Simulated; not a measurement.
Reaction (formal hydrolysis of the Sn–N bond): `C[O][Sn]([F])([Cl])[N](C)C` + H₂O → `C[O][Sn]([OH])([F])[Cl]` + `CNC`

Gas-phase electronic energies from the program, PBE0-D4/def2-TZVP geometries. CCSD(T)/CBS is the MP2 limit (def2-TZVPP, def2-QZVPP) plus CCSD(T) − MP2 in def2-TZVPP, frozen cores. This one scheme is used for every species. DFT in def2-TZVPP. B3LYP here is the variant with VWN-RPA as its local correlation; programs differ in this. def2 core potentials past Kr. For Sn outer-core shells are correlated without core-valence functions, which leaves a few kJ/mol of doubt a bond. Each species was taken in one conformer, which may not be the lowest.

```tsv
level	ΔE (kcal/mol)	difference from CCSD(T)/CBS
PBE-D4	-4.0	-1.7
r2SCAN-D4	-5.1	-2.8
PBE0-D4	-3.8	-1.5
B3LYP-D4	-4.1	-1.8
ωB97X-V	-4.8	-2.5
ωB97M-V	-4.4	-2.1
B2PLYP	-5.7	-3.4
PBE	-6.2	-3.9
r2SCAN	-5.9	-3.6
PBE0	-5.9	-3.6
B3LYP	-7.5	-5.2
HF/def2-TZVPP	-8.9	-6.6
MP2/def2-TZVPP	-1.8	0.5
SCS-MP2/def2-TZVPP	-3.4	-1.1
CCSD/def2-TZVPP	-3.6	-1.3
CCSD(T)/def2-TZVPP	-2.9	-0.6
HF/def2-QZVPP	-9.1	-6.8
MP2/def2-QZVPP	-1.5	0.8
SCS-MP2/def2-QZVPP	-3.2	-0.9
HF/CBS(def2)	-9.1	-6.8
MP2/CBS(def2)	-1.2	1.1
CCSD/CBS(def2)	-3.1	-0.8
CCSD(T)/CBS	-2.3	0
```

Largest T1 diagnostic among the species: 0.014.

In def2-TZVPP, CCSD(T) changes the Hartree–Fock value by +6.1 kcal/mol (the triples alone add +0.8 kcal/mol) and MP2 changes it by +7.2 kcal/mol. The D4 term adds +3.4 kcal/mol with B3LYP and +2.1 kcal/mol with PBE0; it sums over pairs of atoms, weighted by their polarisabilities, and B3LYP, whose exchange is more repulsive, gets the larger term.

CCSD(T)/CBS has its own doubt, a few kJ/mol and more with outer-core shells, so smaller differences from it don't rank the levels.

Wall-clock times of runs on species here (3 to 17 atoms): CCSD(T)/def2-QZVPP single point, 1.4 s on 2 threads; r2SCAN-D4/def2-TZVPP single point (4 runs), 0.45 to 3 s each on 2 to 3 threads, plus one NVIDIA H100 GPU for 2 of the runs; MP2/def2-QZVPP single point (3 runs), 4.7 to 12 s each on 2 to 3 threads, plus one NVIDIA H100 GPU for 2 of the runs; PBE0-D4/def2-TZVP vibrational analysis (2 runs), 0.8 to 67 s each on 2 threads. The processor was AMD EPYC 7R13 (where recorded). Some hosts and some GPUs were shared, and the program was a development build.
